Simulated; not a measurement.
Problem. The francium ion Fr4+, [Hg] 6p3. All-electron calculation, non-relativistic Kohn-Sham, exchange-only PBE, spin-polarised, spherical densities, point nucleus. Program: a radial shooting solver on a logarithmic mesh with Libxc functionals. Every spin shell is full or empty, so the densities are truly spherical. Functionals are evaluated on that one density, not self-consistently. Rank these exchange functionals by their error against the exact value of the orbitals, and give that value: LDA, revPBE, RPBE, PW86, APBE, r2SCAN, Tao-Mo, MVS.

Solution. Exact: -393.230 hartree. From best to worst, with 100 (|E| - |E exact|)/|E exact| (equal figures are ties): MVS +0.04, APBE +0.19, r2SCAN -0.23, RPBE -0.26, revPBE -0.30, PW86 -0.46, Tao-Mo -0.87, LDA -3.71.

The calculation behind this needed 0.28 s of wall time on one thread (processor not recorded).
